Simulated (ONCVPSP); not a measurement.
# How hard is this Cr (Z = 24) ONCV potential?

ONCVPSP 4.0.1 input, shortened (lines: element, Z, core and valence counts, functional; n l f; lmax; l rc ep ncon nbas qcut; lloc lpopt rc5 dvloc0; l nproj debl; icmod fcfact rcfact), LDA (Perdew-Zunger), fully relativistic:

```
  Cr 24.00    5    2        3      upf
    1    0    2.00
    2    0    2.00
    2    1    6.00
    3    0    2.00
    3    1    6.00
    3    2    5.00
    4    0    0.50
    2
    0    2.60    0.00    4    7    2.10
    1    2.50    0.37    3    6    2.80
    2    1.35    0.00    4    9   12.70
    2    5    1.35    0.00
    0    1    2.30
    1    2    1.40
    2    0    1.00
    0    0.00    0.00
```

Open shells are filled in proportion to 2j + 1.

In the p channel the program set the typed energies aside and used 0.050, 1.450 Ha (j = l + 1/2; the other j can differ).

Task: For each optimised wave give the share of its norm inside rc, the residual kinetic energy above qcut (Ha) and the cutoffs (Ha) for errors of 10, 1, 0.1 and 0.01 mHa per electron.

Result:

| wave | norm inside rc | residual KE | 10 mHa | 1 mHa | 0.1 mHa | 0.01 mHa |
| --- | --- | --- | --- | --- | --- | --- |
| 4s | 0.345 | 5.1e-03 | 1.7 | 6.6 | 15.8 | 19.1 |
| p projector 1 j=3/2 | 0.073 | 7.6e-05 | 0.7 | 1.8 | 3.8 | 9.1 |
| p projector 2 j=3/2 | 0.159 | 9.6e-03 | 3.7 | 8.2 | 25.9 | 49.9 |
| p projector 1 j=1/2 | 0.140 | 6.5e-05 | 0.6 | 2.0 | 3.7 | 7.6 |
| p projector 2 j=1/2 | 0.159 | 9.1e-03 | 3.7 | 9.5 | 27.2 | 58.7 |
| 3d j=5/2 | 0.564 | 3.5e-07 | 44.1 | 54.6 | 62.9 | 69.7 |
| 3d j=3/2 | 0.568 | 3.2e-07 | 44.2 | 54.7 | 63.0 | 69.7 |

The occupied waves need 55 Ha and 63 Ha for 1 and 0.1 mHa. Note: ghosts flagged at negative energy: s at -251.6 eV, p3/2 at -44.0 eV, p1/2 at -43.9 eV (a further GHOST(-) flag falls on a real empty level of the atom); no localised positive-energy state flagged. A true bound ghost makes a file unfit for plane-wave use. 1 of 4 tests not solved or not reliable.

Cost: the ONCVPSP run behind this took 3.1 s on one thread (processor not recorded).
